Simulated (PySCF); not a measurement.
## Es⁺ (einsteinium, charge +1) across methods

[Rn] 5f10 6d1 7s1, one real determinant (an excited configuration). All numbers are calculated (PySCF 2.14, scalar relativity by spin-free X2C-1e, in cc-pVDZ-X2C).

| method | E (hartree) | mean ε 5f β (eV) | mean ε 7s α (eV) | mean ε 6d α (eV) | Σ⟨r²⟩ (bohr²) | ⟨S²⟩ |
| --- | --- | --- | --- | --- | --- | --- |
| PBE0 | -33827.92 | -16.653 | -11.305 | -9.518 | 71.98 | 12.001 |
| LDA | -33809.48 | -14.593 | -11.029 | -8.598 | 72.08 | 12.000 |
| UHF | -33818.27176 | -21.912 | -12.554 | -11.871 | 72.40 | 12.004 |
| r2SCAN | -33827.69 | -14.867 | -10.823 | -8.877 | 71.98 | 12.002 |
| PBE | -33829.07 | -14.562 | -10.750 | -8.547 | 72.23 | 12.001 |

⟨L²⟩ = 39.98 against 72 for a pure L term, so this real determinant mixes terms. Spin-orbit coupling, absent here, splits the open shell strongly.
